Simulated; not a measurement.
Valence configurations of Lr (all share [Rn]). All-electron calculation, Dirac Kohn-Sham, PBEsol, spin-unpolarised, spherical densities, finite nucleus; open shells fill j = l - 1/2 first; Fermi nuclear charge, rms radius 5.95 fm (estimated from 0.836 A^(1/3) + 0.57 fm). Program: a radial shooting solver on a logarithmic mesh with Libxc functionals. Energies are relative to 5f14 7s2 7p1; eigenvalues in eV.

| valence | E (eV) | e(5f5/2) | e(5f7/2) | e(6d3/2) | e(7p1/2) | e(7p3/2) |
|---|---|---|---|---|---|---|
| 5f14 7s2 7p1 | 0.000 | -14.853 | -12.198 | - | -2.397 | - |
| 5f14 6d1 7s1 7p1 | 3.244 | -13.814 | -11.163 | -2.452 | -2.248 | - |
| 5f14 7s1 7p2 | 3.787 | -16.089 | -13.432 | - | -2.913 | - |
| 5f13.5 6d0.5 7s2 7p1 | 5.075 | -17.331 | -14.620 | -3.559 | -2.520 | - |
| 5f14 7p3 | 9.006 | -18.075 | -15.414 | - | -3.776 | -2.455 |
| 5f13 6d1 7s2 7p1 | 11.062 | -19.782 | -17.014 | -4.125 | -2.615 | - |
| 5f13 7s2 7p2 | 13.030 | -22.465 | -19.690 | - | -3.371 | - |
| 5f13 7p4 | 25.600 | -26.324 | -23.543 | - | -5.066 | -3.246 |
| 5f12 6d2 7s2 7p1 | 25.796 | -24.669 | -21.790 | -5.199 | -2.754 | - |
| 5f12 6d1 7s2 7p2 | 28.745 | -27.452 | -24.566 | -6.999 | -3.534 | - |

NIST lists [Rn] 5f14 7s2 7p1 as the ground configuration; this level of theory agrees among the configurations tried. The energies are those of spherical spin-averaged densities, not of single terms.

Cost: 10 timed runs behind this took 0.22 to 0.26 s of wall time each (median 0.24 s), on one thread (processor not recorded).
